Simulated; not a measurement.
The gradient vanishes at this geometry of BH3Si.

```xyz
5

B      1.1339     0.0272     0.0248
Si    -0.6982    -0.0756    -0.2584
H      2.3093     0.0044    -0.1581
H     -1.3955     1.2385    -0.0996
H     -1.3495    -1.1946     0.4911
```
Charge 0, spin multiplicity 1.

**Question.** Is this stationary point a minimum or a saddle point for PBE-D3(BJ)/def2-TZVP, restricted? Give the evidence from the Hessian.

**Answer.** Minimum. Harmonic wavenumbers (cm⁻¹): 264, 330, 556, 752, 809, 877 (the lowest ones). The finite-difference Hessian keeps the D3 coordination weights fixed. Another start of this set ends 1.28 eV lower at this level (bonds 3 B–H, 1 B–Si, 2 H–Si; Cs).
